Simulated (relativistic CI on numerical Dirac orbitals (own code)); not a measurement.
## Radial parameters of Mc⁵⁹⁺

These numbers are calculated, not measured: Dirac-Coulomb-Breit CI, KLI orbitals optimised for each configuration, a model potential for QED, unscaled Slater integrals (own radial code, finite nucleus).

Slater integrals F^k, G^k are unscaled and averaged over j, outside the closed core [Ar] 3d10; ζ comes from projecting the Hamiltonian with its Breit term on Σ l·s of the shell.

- 4s²4p⁶4d¹⁰4f¹⁰: F^2(4f,4f) = 472240, F^4(4f,4f) = 309750, F^6(4f,4f) = 227170, ζ(4f) = 106800 cm⁻¹; <r>(4f) = 0.2253, <r^2>(4f) = 0.05764 (bohr units).
- 4s²4p⁶4d⁹4f¹¹: ζ(4d) = 493650, F^2(4f,4f) = 471690, F^4(4f,4f) = 309360, F^6(4f,4f) = 226870, F^2(4d,4f) = 412760, F^4(4d,4f) = 267410, G^1(4d,4f) = 411490, G^3(4d,4f) = 286580, G^5(4d,4f) = 211380, ζ(4f) = 106270 cm⁻¹; <r>(4d) = 0.243, <r^2>(4d) = 0.06779, <r>(4f) = 0.2255, <r^2>(4f) = 0.05776 (bohr units).
- 4s²4p⁶4d⁸4f¹²: F^2(4d,4d) = 408560, F^4(4d,4d) = 277390, ζ(4d) = 493370, F^2(4f,4f) = 471130, F^4(4f,4f) = 308970, F^6(4f,4f) = 226580, F^2(4d,4f) = 412550, F^4(4d,4f) = 267310, G^1(4d,4f) = 411670, G^3(4d,4f) = 286590, G^5(4d,4f) = 211360, ζ(4f) = 105740 cm⁻¹; <r>(4d) = 0.2432, <r^2>(4d) = 0.06785, <r>(4f) = 0.2257, <r^2>(4f) = 0.05788 (bohr units).

(1) Give the Racah parameters of the d shell in 4s²4p⁶4d⁸4f¹².

Averages of the first 10 configurations, taken without configuration mixing, which lowers the lowest level and can move excited configurations by several eV; other configurations of the list can lie among them:

| Configuration | Parity | States | Average energy above the lowest level (eV) |
| --- | --- | --- | --- |
| 4s²4p⁶4d¹⁰4f¹⁰ | even | 1001 | 97.6 |
| 4s²4p⁶4d⁹4f¹¹ | odd | 3640 | 675.3 |
| 4s²4p⁶4d⁸4f¹² | even | 4095 | 1257.6 |
| 4s²4p⁶4d¹⁰4f⁹5s | odd | 4004 | 658.3 |
| 4s²4p⁵4d¹⁰4f¹¹ | even | 2184 | 1475.4 |
| 4s²4p⁶4d¹⁰4f⁸5s² | even | 3003 | 1237.5 |
| 4s²4p⁴4d¹⁰4f¹² | even | 1365 | 2854.7 |
| 4s4p⁶4d¹⁰4f¹¹ | odd | 728 | 2361.4 |
| 4s²4p⁵4d⁹4f¹² | odd | 5460 | 2053.3 |
| 4p⁶4d¹⁰4f¹² | even | 91 | 4630.6 |

Results:

(1) B = F²/49 − 5F⁴/441 = 5193 cm⁻¹ and C = 35F⁴/441 = 22015 cm⁻¹.

The calculation behind this needed 2 s of wall time on one thread (processor not recorded).
